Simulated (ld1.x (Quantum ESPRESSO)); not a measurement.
# Po (Z = 84): excitation energies, all-electron against TM

```
Element                 : Po
Generator               : ld1.x (Quantum ESPRESSO) 7.5
Type                    : norm-conserving Troullier–Martins (Kleinman–Bylander form)
Functional              : LDA (PZ)
Relativity              : scalar-relativistic
Frozen core             : [Xe] 4f14
Valence charge          : 16
Reference configuration : 5d10 6s1.5 6p4.5
Partial waves           : 6s (bound): rc 1.40 bohr; 6p (bound): rc 1.95 bohr; 5d (bound): rc 1.25 bohr
Local potential         : the d channel
Core correction         : Bessel-smoothed model core, default radius (core density twice the valence density)
```

Energies are relative to the spin-unpolarised reference configuration 5d10 6s1.5 6p4.5; without spin polarisation the order of configurations can differ from experiment. Spin-polarised rows fill each open shell by Hund’s rule, majority spin first. Not all tests gave a result: 1 of 9 tests not solved or not reliable. Left out of the table: 5d9 6s2 6p4 (solver errors, printed error -2089 eV). The frozen-core shift is the all-electron ΔE with the core orbitals held at their reference shape minus the fully relaxed ΔE.

**Question.** Give the all-electron excitation energy and the error of the potential for: 5d10 6s2 6p4; 5d10 6s2 6p3; 5d10 6s2 6p2; 5d10 6s1 6p5; 5d10 6s2 6p3.5; 5d10 6s2 6p1; 5d10 6s1.5 6p4.5 (spin-polarised); 5d10 6s2 6p4 (spin-polarised).

**Answer.**

```
            valence configuration  charge  ΔE all-electron (eV)  error AE − PS (meV)  frozen-core shift (meV)
                     5d10 6s2 6p4       0                -5.736                 -4.4                     -0.2
                     5d10 6s2 6p3      +1                 3.697                  -10                     +3.4
                     5d10 6s2 6p2      +2                20.982                  -30                      +11
                     5d10 6s1 6p5       0                 5.826                 -6.3                     +0.5
                   5d10 6s2 6p3.5    +0.5                -1.946                 -5.3                     +1.1
                     5d10 6s2 6p1      +3                46.856                  -57                      +24
5d10 6s1.5 6p4.5 (spin-polarised)       0                -0.444                 +3.2                     +0.3
    5d10 6s2 6p4 (spin-polarised)       0                -6.178                 -3.6                     -0.1
```

A variational frozen-core shift is positive and of second order in the change. This column holds negative values, so the frozen-core run of ld1.x carries numerical noise or an error of first order here, and the column gives no more than the rough size of the effect.

Note: ghost states, extra bound levels that the all-electron valence spectrum of the same l lacks: s at -75.3 eV, p at -24.8 eV. A true bound ghost makes a file unfit for plane-wave use.

Run time: the calculation behind this took 4.8 s (wall time) on one thread (processor not recorded).
